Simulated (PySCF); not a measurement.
Cl₃OTa, charge +1, doublet, at a GFN2-xTB geometry (such geometries of metal compounds can be far from the true shape) (the multiplicity is a formal guess) (core potentials on Ta).

Here is a job for PySCF.
```python
from pyscf import gto, scf, dft

mol = gto.M(
    atom='''
Ta    0.15842673    0.08948974   -0.15169773
O     1.30756044    0.73859534   -1.25202325
Cl    1.08231053   -0.91947321    1.59637879
Cl   -1.17662076   -1.43096683   -1.06449511
Cl   -1.20131534    1.61858630    0.70871162
''',
    basis='def2-svp',
    ecp={'Ta': 'def2-svp'},
    charge=1,
    spin=1,
    verbose=5,
)

mf = dft.UKS(mol)
mf.xc = 'pbe0'
mf.disp = 'd3bj'
mf = mf.density_fit(auxbasis='def2-universal-jkfit')
mf.kernel()
```

What does this run give for the HOMO energy, total energy, Mulliken (on the basis functions themselves) charges in atom order, <S^2>?


```
Item                                                                                                           Value
------------------------------------------------------------------  ------------------------------------------------
HOMO energy                                                                                                -15.16 eV
total energy                                                                                           -1511.6314 Eh
Mulliken (on the basis functions themselves) charges in atom order  Ta1 0.96, O2 -0.21, Cl3 0.08, Cl4 0.08, Cl5 0.08
<S^2>                                                                                                          0.765
```

These values belong to the state on which the SCF converged, which isn't shown to be the lowest.

Roughly what does it cost on one core?

roughly 19 core-seconds.
